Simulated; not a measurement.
Neutral actinium inside a hard spherical wall (all orbitals vanish at R), configuration held at [Rn] 6d1 7s2 and not refilled when levels cross. Method: scalar-relativistic Kohn-Sham, LDA (Slater exchange, Perdew-Wang correlation), spin-polarised, spherical densities, point nucleus; open shells are filled with parallel spins first (spin-orbit coupling, left out, can overturn this in heavy ions); computed with a radial shooting solver on a logarithmic mesh with Libxc functionals. Eigenvalues in eV for spin up, with the zero of energy where the potential of the charges vanishes at infinity; a dash marks a level that is unbound or too diffuse for the functional's potential to be trusted. A positive occupied level is held by the wall or, in an anion where self-interaction has pushed it up, behind a barrier. The pressure on the wall is -dE/dV.

| R (bohr) | E (hartree) | kinetic (hartree) | e(6s) | e(6p) | e(7s) | e(6d) | e(7p, empty) | e(7d, empty) | pressure (GPa) |
|---|---|---|---|---|---|---|---|---|---|
| free | -25690.8158 | 29843.221 | -40.875 | -20.353 | -4.225 | -2.531 | -1.319 | - | 0 |
| 20 | -25690.8158 | 29843.221 | -40.875 | -20.353 | -4.225 | -2.531 | -1.319 | 0.637 | < 0.0001 |
| 15 | -25690.8157 | 29843.221 | -40.871 | -20.350 | -4.223 | -2.528 | -1.303 | 1.076 | 0.000261 |
| 12 | -25690.8152 | 29843.226 | -40.830 | -20.310 | -4.193 | -2.494 | -1.203 | 1.852 | 0.00820 |
| 10 | -25690.8121 | 29843.254 | -40.662 | -20.149 | -4.063 | -2.353 | -0.890 | 3.127 | 0.0831 |
| 7 | -25690.7511 | 29843.608 | -39.238 | -18.808 | -2.636 | -1.065 | 1.768 | 9.558 | 2.94 |
| 6 | -25690.6461 | 29844.102 | -37.899 | -17.577 | -0.798 | 0.323 | 4.871 | 15.444 | 10.8 |
| 4 | -25689.2994 | 29849.808 | -30.204 | -10.286 | 16.236 | 10.640 | 29.748 | 52.490 | 283 |
| 3 | -25684.5427 | 29867.984 | -16.086 | 5.874 | 60.378 | 34.836 | 85.341 | 122.77 | 2580 |
| 2.5 | -25676.2452 | 29896.952 | 2.278 | 29.194 | 121.69 | 68.607 | 157.49 | 207.64 | 9830 |
| 1.5 | -25562.3588 | 30247.688 | 220.18 | 294.60 | 674.06 | 389.80 | 764.04 | 859.37 | 358000 |

Timing: 11 timed runs behind this took 0.35 to 0.38 s of wall time each (median 0.36 s), on one thread (processor not recorded).
